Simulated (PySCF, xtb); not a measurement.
B(H)2(F)(NH3) (BFH5N), SMILES BF.N (of its parts, which are bonded in the computed structure), neutral, multiplicity 1.

Harmonic wavenumbers (cm⁻¹) from GFN2-xTB in xtb at its own minimum, in rising order: 137, 324, 580, 616, 698, 943, 962, 974, 1075, 1192, 1229, 1476, 1497, 2472, 2475, 3415, 3432, 3458.

Q: What does B3LYP-D3(BJ)/def2-TZVP in PySCF give at its own minimum? (Estimate from the structure and the level; the computed values follow.)

A: 185, 323, 578, 637, 803, 1000, 1023, 1064, 1196, 1259, 1316, 1649, 1663, 2439, 2473, 3439, 3540, 3556. Paired by order, the mean absolute difference is 70 cm⁻¹ and the zero-point energies are 38.5 and 40.2 kcal/mol.
